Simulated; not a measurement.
Reactions of C$_{3}$H$_{10}$BN, SMILES `BCC(C)N`.

Isolated molecules relaxed with PBE0-D4/def2-TZVP; ΔE leaves out vibrations. CBS: MP2 limit from def2 TZ/QZ plus the TZ coupled-cluster correction, frozen cores. This one scheme is used for every species. DFT in def2-TZVPP. Triplets are unrestricted, without spin–orbit coupling. One conformer a species, not always the lowest.

```json
{"reaction": "`BCC(C)N` + CH₃SH → `CSC(C)N` + `BC`", "MP2/CBS(def2) (kJ/mol)": "-18", "PBE-D4 (kJ/mol)": "-20", "ωB97M-V (kJ/mol)": "-13", "HF/CBS(def2) (kJ/mol)": "-5"}
{"reaction": "`BCC(C)N` + `[OH][Al]([Cl])[Cl]` → `B[O][Al]([Cl])[Cl]` + `CC(C)N`", "MP2/CBS(def2) (kJ/mol)": "-137", "PBE-D4 (kJ/mol)": "-132", "ωB97M-V (kJ/mol)": "-137", "HF/CBS(def2) (kJ/mol)": "-158"}
{"reaction": "`BCC(C)N` → `CBN(C)C`", "MP2/CBS(def2) (kJ/mol)": "-156", "PBE-D4 (kJ/mol)": "-165", "ωB97M-V (kJ/mol)": "-156", "HF/CBS(def2) (kJ/mol)": "-148"}
{"reaction": "`BCC(C)N` → `CB(C)CN`", "MP2/CBS(def2) (kJ/mol)": "-84", "PBE-D4 (kJ/mol)": "-95", "ωB97M-V (kJ/mol)": "-89", "HF/CBS(def2) (kJ/mol)": "-78"}
{"reaction": "`BCC(C)N` + `C=N` → `BCN=C` + `CCN`", "MP2/CBS(def2) (kJ/mol)": "27", "PBE-D4 (kJ/mol)": "15", "ωB97M-V (kJ/mol)": "24", "HF/CBS(def2) (kJ/mol)": "15"}
{"reaction": "`BCC(C)N` + `OC(O)O` → `BOC(O)O` + `CC(C)N`", "MP2/CBS(def2) (kJ/mol)": "-140", "PBE-D4 (kJ/mol)": "-137", "ωB97M-V (kJ/mol)": "-139", "HF/CBS(def2) (kJ/mol)": "-147"}
{"reaction": "`BCC(C)N` → `CC(C)BN`", "MP2/CBS(def2) (kJ/mol)": "-204", "PBE-D4 (kJ/mol)": "-203", "ωB97M-V (kJ/mol)": "-201", "HF/CBS(def2) (kJ/mol)": "-193"}
{"reaction": "`BCC(C)N` → `BCCN` + `[CH2]` (triplet)", "MP2/CBS(def2) (kJ/mol)": "463", "PBE-D4 (kJ/mol)": "452", "ωB97M-V (kJ/mol)": "450", "HF/CBS(def2) (kJ/mol)": "295"}
{"reaction": "`BCC(C)N` → `BN(C)CC`", "MP2/CBS(def2) (kJ/mol)": "-118", "PBE-D4 (kJ/mol)": "-124", "ωB97M-V (kJ/mol)": "-118", "HF/CBS(def2) (kJ/mol)": "-111"}
{"reaction": "`BCC(C)N` + H–F → `BCC(N)F` + CH₄", "MP2/CBS(def2) (kJ/mol)": "4", "PBE-D4 (kJ/mol)": "-19", "ωB97M-V (kJ/mol)": "-19", "HF/CBS(def2) (kJ/mol)": "-33"}
```

Q: Give the CCSD(T)/CBS values in the same order. (Estimate.)

A: Computed: -13, -138, -155, -84, 26, -140, -200, 449, -118, -4 kJ/mol.

Largest T1 diagnostic: 0.013, for `BOC(O)O`.

Wall times of runs on species here (2 to 15 atoms): PBE-D4/def2-TZVPP single point (21 runs), 0.2 to 12 s each on 2 to 4 threads; B97M-V/def2-TZVPP single point (17 runs), 0.45 to 23 s each on 2 to 4 threads; PBE0-D4/def2-TZVP relaxation (21 runs), 0.76 to 60 s each on 2 to 4 threads, plus one NVIDIA H100 GPU for one of the runs; PBE0-D4/def2-TZVP vibrational analysis (17 runs), 1.2 s to 17 min each on 2 to 4 threads, plus one NVIDIA H100 GPU for one of the runs. They ran on various AMD EPYC, Arm Neoverse and Intel Xeon processors (where recorded). Some hosts and some GPUs were shared, so the times are rough. The program was a development build.
